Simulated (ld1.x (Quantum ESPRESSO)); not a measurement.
## plutonium (Pu): TM pseudisation with LDA (PZ), scalar-relativistic reference atom.

Input for ld1.x (Quantum ESPRESSO) 7.5:

```
&input
   title='Pu', zed=94., rel=1, dft='PZ', iswitch=3,
   config='[Rn] 5f6 6d0 7s2 7p0',
   nld=4, rlderiv=2.95, eminld=-6.0, emaxld=5.0, deld=0.02
 /
 &inputp
   pseudotype=2, tm=.true., lloc=0,
   nlcc=.false.,
   file_pseudopw='Pu.UPF', file_wfcaegen='ae.wfc', file_wfcncgen='nc.wfc', file_beta='beta', file_chi='chi'
 /
4
6P  2  1   6.00   0.00  2.60  2.60  0.0
6D  3  2   0.00   0.00  2.70  2.70  0.0
5F  4  3   6.00   0.00  0.95  0.95  0.0
6S  1  0   2.00   0.00  1.55  1.55  0.0
 &test
   configts(1)='5f6 6s2 6p6 6d0 7s2 7p0'
 /
```

Command:

```bash
ld1.x < Pu.in > Pu.out
```

Resulting log (shortened: banner, matrices, multipoles, cross overlaps and the repeated all-electron block are left out):

```
Program LD1 v.7.5
     --------------------------- All-electron run ----------------------------

     Pu
     scalar relativistic calculation

     atomic number is 94.00
     dft =PZ   lsd =0 sic =0 latt =0  beta=0.20 tr2=1.0E-14
     Exchange-correlation= PZ
                           (   1   1   0   0   0   0   0)
     mesh =1293 r(mesh) = 100.15362 a.u. xmin = -7.00 dx = 0.01250
     1 Ry =  13.60569312 eV, c = 137.03599908

     n l     nl                  e(Ry)          e(Ha)          e(eV)
     1 0     1S 1( 2.00)     -8990.3651     -4495.1826   -122320.1489
     2 0     2S 1( 2.00)     -1694.8503      -847.4251    -23059.6128
     2 1     2P 1( 6.00)     -1396.4744      -698.2372    -19000.0019
     3 0     3S 1( 2.00)      -430.7724      -215.3862     -5860.9567
     3 1     3P 1( 6.00)      -348.4529      -174.2264     -4740.9432
     4 0     4S 1( 2.00)      -110.9966       -55.4983     -1510.1850
     4 1     4P 1( 6.00)       -84.1463       -42.0732     -1144.8692
     3 2     3D 1(10.00)      -279.6276      -139.8138     -3804.5277
     5 0     5S 1( 2.00)       -24.8072       -12.4036      -337.5192
     5 1     5P 1( 6.00)       -16.3889        -8.1944      -222.9818
     4 2     4D 1(10.00)       -58.0364       -29.0182      -789.6258
     6 0     6S 1( 2.00)        -3.6199        -1.8100       -49.2515
     5 2     5D 1(10.00)        -7.7915        -3.8957      -106.0082
     4 3     4F 1(14.00)       -30.6369       -15.3184      -416.8360
     6 1     6P 1( 6.00)        -1.6564        -0.8282       -22.5365
     5 3     5F 1( 6.00)        -0.1562        -0.0781        -2.1246
     6 2     6D 1( 0.00)        -0.1095        -0.0547        -1.4895
     7 0     7S 1( 2.00)        -0.2971        -0.1486        -4.0427
     7 1     7P 1( 0.00)        -0.0755        -0.0378        -1.0275

     final scf error:  1.3E-15 reached in  39 iterations

     Etot =  -59112.913986 Ry,  -29556.456993 Ha, -804272.167294 eV

     Ekin =   70269.775902 Ry,   35134.887951 Ha,  956069.006748 eV
     Encl = -150376.887455 Ry,  -75188.443727 Ha,-2045981.783503 eV
     Eh   =   21947.045139 Ry,   10973.522569 Ha,  298604.761113 eV
     Exc  =    -952.847572 Ry,    -476.423786 Ha,  -12964.151652 eV

     normalization and overlap integrals

     s(1S/1S) =  1.000000  <r> =   0.0132  <r2> =    0.0002  r(max) =   0.0078
     s(2S/2S) =  1.000000  <r> =   0.0554  <r2> =    0.0037  r(max) =   0.0465
     s(2P/2P) =  1.000000  <r> =   0.0520  <r2> =    0.0033  r(max) =   0.0400
     s(3S/3S) =  1.000000  <r> =   0.1431  <r2> =    0.0235  r(max) =   0.1329
     s(3P/3P) =  1.000000  <r> =   0.1480  <r2> =    0.0254  r(max) =   0.1362
     s(4S/4S) =  1.000000  <r> =   0.3093  <r2> =    0.1079  r(max) =   0.2957
     s(4P/4P) =  1.000000  <r> =   0.3343  <r2> =    0.1268  r(max) =   0.3148
     s(3D/3D) =  1.000000  <r> =   0.1347  <r2> =    0.0212  r(max) =   0.1115
     s(5S/5S) =  1.000000  <r> =   0.6385  <r2> =    0.4557  r(max) =   0.6106
     s(5P/5P) =  1.000000  <r> =   0.7207  <r2> =    0.5830  r(max) =   0.6748
     s(4D/4D) =  1.000000  <r> =   0.3464  <r2> =    0.1380  r(max) =   0.3188
     s(6S/6S) =  1.000000  <r> =   1.4145  <r2> =    2.2376  r(max) =   1.2927
     s(5D/5D) =  1.000000  <r> =   0.8434  <r2> =    0.8081  r(max) =   0.7647
     s(4F/4F) =  1.000000  <r> =   0.3405  <r2> =    0.1354  r(max) =   0.2744
     s(6P/6P) =  1.000000  <r> =   1.7790  <r2> =    3.5760  r(max) =   1.5593
     s(5F/5F) =  1.000000  <r> =   1.4429  <r2> =    2.7307  r(max) =   0.9942
     s(6D/6D) =  1.000000  <r> =   3.6167  <r2> =   16.1499  r(max) =   2.4762
     s(7S/7S) =  1.000000  <r> =   4.0758  <r2> =   18.8444  r(max) =   3.4271
     s(7P/7P) =  1.000000  <r> =   6.2244  <r2> =   44.5679  r(max) =   5.1126

     ------------------------ End of All-electron run ------------------------

     --------------------- Generating NC pseudopotential ---------------------

      Generating local pot.: lloc=0, matching radius rcloc =   1.5500

      Wfc   6P  rcut= 2.603  Using Troullier-Martins method

      Wfc   6D  rcut= 2.669  Using Troullier-Martins method

      Wfc   5F  rcut= 0.958  Using Troullier-Martins method

     ------------------- End of pseudopotential generation -------------------

     Computing logarithmic derivative in   2.96826
     Computing logarithmic derivative in   2.96826
     Computing the partial wave expansion
       no projector for channel:   0
     R is outside the sphere for l=    1 j= 0.00
     R is outside the sphere for l=    2 j= 0.00
     R is outside the sphere for l=    3 j= 0.00

     ---------------------- Testing the pseudopotential ----------------------

     Pu
     scalar relativistic calculation

     atomic number is 94.00   valence charge is 16.00
     dft =PZ   lsd =0 sic =0 latt =0  beta=0.20 tr2=1.0E-14
     mesh =1293 r(mesh) = 100.15362 xmin = -7.00 dx = 0.01250

     n l     nl             e AE (Ry)        e PS (Ry)    De AE-PS (Ry)
     4 3     5F   1( 6.00)       -0.15615       -0.15572       -0.00044
     1 0     6S   1( 2.00)       -3.61991       -3.61995        0.00003
     2 1     6P   1( 6.00)       -1.65640       -1.65640        0.00000
     3 2     6D   1( 0.00)       -0.10948       -0.10948       -0.00000
     2 0     7S   1( 2.00)       -0.29713       -0.30183        0.00470
     3 1     7P   1( 0.00)       -0.07552       -0.07748        0.00196

     eps = 8.1E-15  iter = 14

     Etot =  -59112.913986 Ry,  -29556.456993 Ha, -804272.167294 eV
     Etotps =  -142.867546 Ry,     -71.433773 Ha,   -1943.811988 eV

     Ekin =      89.986342 Ry,      44.993171 Ha,    1224.326555 eV
     Encl =    -295.696491 Ry,    -147.848246 Ha,   -4023.155719 eV
     Ehrt =     129.051649 Ry,      64.525825 Ha,    1755.837136 eV
     Ecxc =     -15.809666 Ry,      -7.904833 Ha,    -215.101467 eV
     Epseu=     -50.399380 Ry,     -25.199690 Ha,    -685.718492 eV

     ---------------------- End of pseudopotential test ----------------------
```

Generation and configuration tests took about 4.3 s on one core of a shared server CPU.

Transferability test of the new file with ld1.x, input:

```
&input
   title='Pu', zed=94., rel=1, dft='PZ', iswitch=2,
   config='[Rn] 5f6 6d0 7s2 7p0'
 /
 &test
   file_pseudo='Pu.UPF', nconf=10,
   configts(1)='5f6 6s2 6p6 6d0 7s2 7p0',
   configts(2)='5f6 6s2 6p6 6d0 7s1 7p0',
   configts(3)='5f6 6s2 6p6 6d0 7s0 7p0',
   configts(4)='5f5 6s2 6p6 6d0 7s0 7p0',
   configts(5)='5f4 6s2 6p6 6d0 7s0 7p0',
   configts(6)='5f5 6s2 6p6 6d1 7s1 7p0',
   configts(7)='5f6 6s2 6p5 6d0 7s2 7p0',
   configts(8)='5f6 6s2 6p6 6d0.5 7s1.5 7p0',
   configts(9)='5f6 6s2 6p6 6d0 7s2 7p0', lsdts(9)=1,
   configts(10)='5f6 6s2 6p6 6d0 7s1 7p0', lsdts(10)=1
 /
```

```bash
ld1.x < Pu.test.in > Pu.test.out
```

Pseudopotential blocks of its output, shortened (energy terms left out):

```
     ---------------------- Testing the pseudopotential ----------------------

     n l     nl             e AE (Ry)        e PS (Ry)    De AE-PS (Ry)
     4 3     5F   1( 6.00)       -0.15615       -0.15572       -0.00044
     1 0     6S   1( 2.00)       -3.61991       -3.61995        0.00003
     2 1     6P   1( 6.00)       -1.65640       -1.65640        0.00000
     3 2     6D   1( 0.00)       -0.10948       -0.10948       -0.00000
     2 0     7S   1( 2.00)       -0.29713       -0.30183        0.00470
     3 1     7P   1( 0.00)       -0.07552       -0.07748        0.00196

     eps = 6.6E-15  iter = 14

     Etot =  -59112.913986 Ry,  -29556.456993 Ha, -804272.167294 eV
     Etotps =  -142.867546 Ry,     -71.433773 Ha,   -1943.811993 eV

     ---------------------- End of pseudopotential test ----------------------

          ---------------------- Testing the pseudopotential ----------------------

     n l     nl             e AE (Ry)        e PS (Ry)    De AE-PS (Ry)
     4 3     5F   1( 6.00)       -0.61279       -0.61581        0.00302
     1 0     6S   1( 2.00)       -4.08143       -4.08520        0.00377
     2 1     6P   1( 6.00)       -2.11786       -2.12106        0.00320
     3 2     6D   1( 0.00)       -0.51966       -0.52214        0.00248
     2 0     7S   1( 1.00)       -0.67808       -0.68603        0.00795  !
     3 1     7P   1( 0.00)       -0.38256       -0.38782        0.00526  !

     eps = 1.0E-15  iter = 10

     Etot =  -59112.430657 Ry,  -29556.215329 Ha, -804265.591274 eV
     Etotps =  -142.377507 Ry,     -71.188753 Ha,   -1937.144663 eV
     dEtot_ae =       0.483329 Ry
     dEtot_ps =       0.490040 Ry,   Delta E=      -0.006711 Ry

     ---------------------- End of pseudopotential test ----------------------

          ---------------------- Testing the pseudopotential ----------------------

     n l     nl             e AE (Ry)        e PS (Ry)    De AE-PS (Ry)
     4 3     5F   1( 6.00)       -1.13549       -1.14303        0.00754  !
     1 0     6S   1( 2.00)       -4.61118       -4.61970        0.00853  !
     2 1     6P   1( 6.00)       -2.64427       -2.65144        0.00717  !
     3 2     6D   1( 0.00)       -0.98139       -0.98738        0.00598  !
     2 0     7S   1( 0.00)       -1.08289       -1.09557        0.01268  !
     3 1     7P   1( 0.00)       -0.70719       -0.71817        0.01098  !

     eps = 3.1E-15  iter = 10

     Etot =  -59111.549926 Ry,  -29555.774963 Ha, -804253.608311 eV
     Etotps =  -141.486102 Ry,     -70.743051 Ha,   -1925.016492 eV
     dEtot_ae =       1.364060 Ry
     dEtot_ps =       1.381444 Ry,   Delta E=      -0.017384 Ry

     ---------------------- End of pseudopotential test ----------------------

          ---------------------- Testing the pseudopotential ----------------------

     n l     nl             e AE (Ry)        e PS (Ry)    De AE-PS (Ry)
     4 3     5F   1( 5.00)       -2.10110       -2.10545        0.00436
     1 0     6S   1( 2.00)       -5.56440       -5.56762        0.00322
     2 1     6P   1( 6.00)       -3.52526       -3.53371        0.00845  !
     3 2     6D   1( 0.00)       -1.68916       -1.69271        0.00355
     2 0     7S   1( 0.00)       -1.66861       -1.68727        0.01866  !
     3 1     7P   1( 0.00)       -1.18990       -1.21275        0.02285  !

     eps = 5.2E-18  iter = 12

     Etot =  -59109.940120 Ry,  -29554.970060 Ha, -804231.705797 eV
     Etotps =  -139.873002 Ry,     -69.936501 Ha,   -1903.069139 eV
     dEtot_ae =       2.973865 Ry
     dEtot_ps =       2.994545 Ry,   Delta E=      -0.020679 Ry

     ---------------------- End of pseudopotential test ----------------------

          ---------------------- Testing the pseudopotential ----------------------

     n l     nl             e AE (Ry)        e PS (Ry)    De AE-PS (Ry)
     4 3     5F   1( 4.00)       -3.18639       -3.18319       -0.00320
     1 0     6S   1( 2.00)       -6.61410       -6.60808       -0.00602  !
     2 1     6P   1( 6.00)       -4.48976       -4.49987        0.01012  !
     3 2     6D   1( 0.00)       -2.48354       -2.48176       -0.00178
     2 0     7S   1( 0.00)       -2.31990       -2.34623        0.02633  !
     3 1     7P   1( 0.00)       -1.74408       -1.78616        0.04208  !

     eps = 1.0E-14  iter =  8

     Etot =  -59107.301710 Ry,  -29553.650855 Ha, -804195.808390 eV
     Etotps =  -137.237057 Ry,     -68.618528 Ha,   -1867.205282 eV
     dEtot_ae =       5.612276 Ry
     dEtot_ps =       5.630489 Ry,   Delta E=      -0.018214 Ry

     ---------------------- End of pseudopotential test ----------------------

          ---------------------- Testing the pseudopotential ----------------------

     n l     nl             e AE (Ry)        e PS (Ry)    De AE-PS (Ry)
     4 3     5F   1( 5.00)       -0.85291       -0.85557        0.00267
     1 0     6S   1( 2.00)       -4.30534       -4.30457       -0.00077
     2 1     6P   1( 6.00)       -2.28975       -2.29412        0.00437
     3 2     6D   1( 1.00)       -0.59812       -0.59756       -0.00056
     2 0     7S   1( 1.00)       -0.72671       -0.73629        0.00959  !
     3 1     7P   1( 0.00)       -0.40903       -0.41678        0.00775  !

     eps = 1.0E-16  iter = 12

     Etot =  -59112.255587 Ry,  -29556.127793 Ha, -804263.209322 eV
     Etotps =  -142.204057 Ry,     -71.102028 Ha,   -1934.784758 eV
     dEtot_ae =       0.658399 Ry
     dEtot_ps =       0.663490 Ry,   Delta E=      -0.005091 Ry

     ---------------------- End of pseudopotential test ----------------------

          ---------------------- Testing the pseudopotential ----------------------

     n l     nl             e AE (Ry)        e PS (Ry)    De AE-PS (Ry)
     4 3     5F   1( 6.00)       -0.86961       -0.86917       -0.00044
     1 0     6S   1( 2.00)       -4.34712       -4.34697       -0.00015
     2 1     6P   1( 5.00)       -2.35049       -2.35036       -0.00013
     3 2     6D   1( 0.00)       -0.65588       -0.65597        0.00009
     2 0     7S   1( 2.00)       -0.76946       -0.77733        0.00786  !
     3 1     7P   1( 0.00)       -0.43649       -0.44305        0.00656  !

     eps = 4.9E-15  iter =  9

     Etot =  -59110.923867 Ry,  -29555.461933 Ha, -804245.090346 eV
     Etotps =  -140.874108 Ry,     -70.437054 Ha,   -1916.689877 eV
     dEtot_ae =       1.990119 Ry
     dEtot_ps =       1.993439 Ry,   Delta E=      -0.003320 Ry

     ---------------------- End of pseudopotential test ----------------------

          ---------------------- Testing the pseudopotential ----------------------

     n l     nl             e AE (Ry)        e PS (Ry)    De AE-PS (Ry)
     4 3     5F   1( 6.00)       -0.13643       -0.13792        0.00150
     1 0     6S   1( 2.00)       -3.59812       -3.59943        0.00131
     2 1     6P   1( 6.00)       -1.63589       -1.63714        0.00125
     3 2     6D   1( 0.50)       -0.09957       -0.10009        0.00052
     2 0     7S   1( 1.50)       -0.29013       -0.29526        0.00513  !
     3 1     7P   1( 0.00)       -0.07469       -0.07688        0.00219

     eps = 3.6E-15  iter = 14

     Etot =  -59112.819455 Ry,  -29556.409727 Ha, -804270.881136 eV
     Etotps =  -142.770633 Ry,     -71.385317 Ha,   -1942.493423 eV
     dEtot_ae =       0.094531 Ry
     dEtot_ps =       0.096913 Ry,   Delta E=      -0.002382 Ry

     ---------------------- End of pseudopotential test ----------------------

          ---------------------- Testing the pseudopotential ----------------------

     n l     nl             e AE (Ry)        e PS (Ry)    De AE-PS (Ry)
     4 3     5F   1( 6.00)       -0.21864       -0.26496        0.04631  !
     1 0     6S   1( 1.00)       -3.68743       -3.71331        0.02588  !
     2 1     6P   1( 3.00)       -1.70952       -1.72336        0.01384  !
     3 2     6D   1( 0.00)       -0.12769       -0.12647       -0.00122
     2 0     7S   1( 1.00)       -0.30747       -0.31370        0.00624  !
     3 1     7P   1( 0.00)       -0.07891       -0.08232        0.00342
     4 3     5F   2( 0.00)       -0.02179       -0.00654       -0.01525  !
     1 0     6S   2( 1.00)       -3.47875       -3.36007       -0.11868  !
     2 1     6P   2( 3.00)       -1.54968       -1.47876       -0.07092  !
     3 2     6D   2( 0.00)       -0.07851       -0.07511       -0.00340
     2 0     7S   2( 1.00)       -0.27839       -0.27450       -0.00389
     3 1     7P   2( 0.00)       -0.07026       -0.06929       -0.00097

     eps = 3.1E-15  iter = 17

     Etot =  -59113.211673 Ry,  -29556.605837 Ha, -804276.217543 eV
     Etotps =  -143.484292 Ry,     -71.742146 Ha,   -1952.203250 eV
     dEtot_ae =      -0.297688 Ry
     dEtot_ps =      -0.616746 Ry,   Delta E=       0.319058 Ry

     ---------------------- End of pseudopotential test ----------------------

          ---------------------- Testing the pseudopotential ----------------------

     n l     nl             e AE (Ry)        e PS (Ry)    De AE-PS (Ry)
     4 3     5F   1( 6.00)       -0.67969       -0.72738        0.04769  !
     1 0     6S   1( 1.00)       -4.15108       -4.17766        0.02659  !
     2 1     6P   1( 3.00)       -2.17352       -2.18732        0.01380  !
     3 2     6D   1( 0.00)       -0.55263       -0.55033       -0.00230
     2 0     7S   1( 1.00)       -0.70550       -0.71243        0.00694  !
     3 1     7P   1( 0.00)       -0.39964       -0.40505        0.00541  !
     4 3     5F   2( 0.00)       -0.47150       -0.29879       -0.17271  !
     1 0     6S   2( 1.00)       -3.93773       -3.81728       -0.12045  !
     2 1     6P   2( 3.00)       -2.00343       -1.93065       -0.07278  !
     3 2     6D   2( 0.00)       -0.45030       -0.44439       -0.00591  !
     2 0     7S   2( 0.00)       -0.61742       -0.61265       -0.00477
     3 1     7P   2( 0.00)       -0.33878       -0.33618       -0.00260

     eps = 8.1E-15  iter = 14

     Etot =  -59112.762697 Ry,  -29556.381348 Ha, -804270.108904 eV
     Etotps =  -143.039745 Ry,     -71.519872 Ha,   -1946.154871 eV
     dEtot_ae =       0.151289 Ry
     dEtot_ps =      -0.172198 Ry,   Delta E=       0.323487 Ry

     ---------------------- End of pseudopotential test ----------------------
```
